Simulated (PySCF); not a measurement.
The multiplicity was assumed; other spin states weren't computed. def2 core potentials replace the inner electrons of Bi.

Z-matrix (Å, degrees):
```
O
Bi 1 2.0962
Bi 1 2.0962 2 128.84
O 2 2.0962 1 98.28 3 -49.84
O 2 2.0962 1 98.28 3 49.84
O 3 2.0962 1 98.28 2 -49.84
Bi 5 2.0962 2 128.84 1 -49.84
O 7 2.0962 5 98.28 2 -49.84
Bi 8 2.0962 7 128.84 5 49.84
O 3 2.0962 1 98.28 2 49.84
```
Charge 0, multiplicity 1.

Question: What HOMO, LUMO, HOMO–LUMO gap, dipole moment and total energy does ωB97X-D3(BJ)/def2-SVP // B3LYP-D3(BJ)/def2-SVP in PySCF 2.14.0 give?

Answer: 
```
Property              Result
-------------  -------------
HOMO                -9.32 eV
LUMO                 0.65 eV
HOMO–LUMO gap        9.98 eV
dipole moment         0.00 D
total energy   -1309.9906 Ha
```
